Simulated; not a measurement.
The gradient vanishes at this geometry of Hf(CO) (point group C∞v).

```xyz
3

Hf    -0.0203     0.0041    -1.7791
C      0.0035    -0.0007     0.3116
O      0.0167    -0.0033     1.4674
```
Charge 0, spin multiplicity 1.

Question: Minimum or saddle, according to CAM-B3LYP/def2-TZVP with def2 ECPs, unrestricted?

Answer: Minimum. Modes (cm⁻¹): 319, 319, 401, 1962. At this level the state lies 3.82 kcal/mol above the end found at multiplicity 3. With <S²> = 1.10, this M_S = 0 solution mixes singlet and triplet and is not a pure singlet. Spin–orbit coupling is left out, which matters for heavy atoms.
